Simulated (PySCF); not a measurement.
# Finite-field polarisability of Kr²⁺ (krypton, charge +2)

[Ar] 3d10 4s2 4p4, high-spin 3P determinant. All numbers are calculated (PySCF 2.14, no relativity, point nucleus, in dyall-av2z (16s12p8d, 92 functions)). Frozen: [Ar] 3d10. Energy changes in a uniform field (μhartree):

```tsv
axis	F (au)	HF	MP2	CCSD	CCSD(T)
x	0.0051	-100.830	-98.917	-98.614	-98.672
x	0.0102	-403.334	-395.684	-394.471	-394.704
y	0.0051	-100.562	-100.263	-100.647	-100.708
y	0.0102	-402.278	-401.087	-402.622	-402.869
```

By symmetry the remaining axis equals x.

Question: Derive α along x at CCSD(T) from the two fields.

Answer: With ΔE = −αF²/2 − γF⁴/24, α = −(16 ΔE(F) − ΔE(2F))/(6F²) = 7.587 bohr³.

Question: And the mean polarisability at each level?

Answer: The components xx, yy, zz at CCSD(T) are 7.587, 7.744, 7.587, the third axis being equal by symmetry to one of the two computed. Means: HF 7.746, MP2 7.640, CCSD 7.635, CCSD(T) 7.639 bohr³.

A double-zeta set is small for polarisabilities.
